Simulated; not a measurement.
Isomers of C4H4CuF3N2 (singlet), relaxed with PBE-D4/def2-SVP; total energies from the program at ωB97M-V/def2-TZVP.

```csv
isomer,description,energy (Eh)
A,Cu(IH)(CF3) (C₄H₄CuF₃N₂),-2204.39582
B,Cu(pzH)(CF3) (C4H4CuF3N2),-2204.39101
```

Work out the relative energies (1 Eh = 2625.5 kJ/mol) and the Boltzmann populations at 500 K from electronic energies alone (R = 8.314 J/mol/K).

ΔE: A 0.0, B 12.6 kJ/mol. RT = 4.16 kJ/mol. Factors exp(−ΔE/RT): A 1, B 0.0484; sum 1.048. Populations: A 95.4 %, B 4.6 %. Zero-point energy, vibrational entropy and symmetry numbers are left out and can shift these; an error of 4 kJ/mol changes a ratio by a factor of 2.6. Over the other density-functional and correlated levels in def2 sets, the gap between A and B ranges from 3 to 10 kJ/mol.

Of two timed runs behind this (wB97M-V/def2-TZVP single point; inputs of 14 atoms), the shorter took 21 s of wall time and the longer 22 s, on 4 threads of Arm Neoverse V2. The hosts were shared, and the program was a development build.
